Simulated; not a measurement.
Reactions of `[NH2][GaH][SiH2]O`.

Calculated with an electronic-structure code (gas phase, PBE0-D4/def2-TZVP geometries, no zero-point term in ΔE). CBS: MP2 limit from def2 TZ/QZ plus the TZ coupled-cluster correction, frozen cores. Double bonds are as drawn, so ΔE can hold a change between cis and trans. Functionals use def2-TZVPP. For Ga, Ge, Se outer-core shells are correlated without core-valence functions, which leaves a few kJ/mol of doubt a bond. Scalar relativity is left out up to krypton. Each species was taken in one conformer, which may not be the lowest.

| reaction | CCSD(T)/CBS(def2) (kJ/mol) |
| --- | --- |
| `[NH2][GaH][SiH2]O` + `C#[C][GeH2][OH]` → `C#[C][GeH2][GaH][NH2]` + `O[SiH2]O` | -127 |
| `[NH2][GaH][SiH2]O` + H₂Se → `O[SiH2][SeH]` + `[NH2][GaH2]` | -62 |
| `[NH2][GaH][SiH2]O` + `C[Se]B[SiH3]` → `C[Se][SiH2]O` + `[NH2][GaH][BH][SiH3]` | 59 |
| `[NH2][GaH][SiH2]O` + `O[SiH2][SiH3]` → `O[SiH2]O[SiH2][SiH3]` + `[NH2][GaH2]` | -124 |
| `[NH2][GaH][SiH2]O` + `O[SiH](O)/C=C/[SiH3]` → `O[SiH2]/C=C\[SiH](O)O` + `[NH2][GaH][SiH3]` | ? |
| `[NH2][GaH][SiH2]O` + `CC(F)[SiH3]` → `C[CH](F)[GaH][NH2]` + `O[SiH2][SiH3]` | ? |
| `[NH2][GaH][SiH2]O` + `[OH][GeH2][CH2][SiH3]` → `O[SiH2][CH2][GeH2][OH]` + `[NH2][GaH][SiH3]` | -39 |
| `[NH2][GaH][SiH2]O` + `OB(Cl)O[SiH3]` → `O[SiH2][GaH][OH]` + `NB(Cl)O[SiH3]` | ? |
| `[NH2][GaH][SiH2]O` + `O=CC[SiH](O)Cl` → `O[SiH2]C[SiH](O)Cl` + `[NH2][GaH][CH]=O` | -8 |
| `[NH2][GaH][SiH2]O` + `B[Si](C)(N)F` → `[NH2][GaH][SiH3]` + `C[Si](N)(F)BO` | -68 |

(1) Fill in the missing values. (Best estimate.)

Largest T1 diagnostic: 0.016, for `[NH2][GaH][CH]=O`.

## Answers

(1) The program gave: `[NH2][GaH][SiH2]O` + `O[SiH](O)/C=C/[SiH3]` → `O[SiH2]/C=C\[SiH](O)O` + `[NH2][GaH][SiH3]`: -22.4 kJ/mol; `[NH2][GaH][SiH2]O` + `CC(F)[SiH3]` → `C[CH](F)[GaH][NH2]` + `O[SiH2][SiH3]`: +20.1 kJ/mol; `[NH2][GaH][SiH2]O` + `OB(Cl)O[SiH3]` → `O[SiH2][GaH][OH]` + `NB(Cl)O[SiH3]`: +3.3 kJ/mol.

Wall-clock times of runs on species here (3 to 15 atoms): PBE0-D4/def2-TZVPP single point (27 runs), 0.45 to 29 s each on 2 to 4 threads, plus one NVIDIA H100 GPU for 6 of the runs; PBE0-D4/def2-TZVP vibrational analysis (14 runs), 4.5 s to 3.3 min each on 2 to 4 threads, plus one NVIDIA H100 GPU for one of the runs. They ran on various AMD EPYC, Arm Neoverse and Intel Xeon processors. The hosts and some GPUs were shared, and the program was a development build.
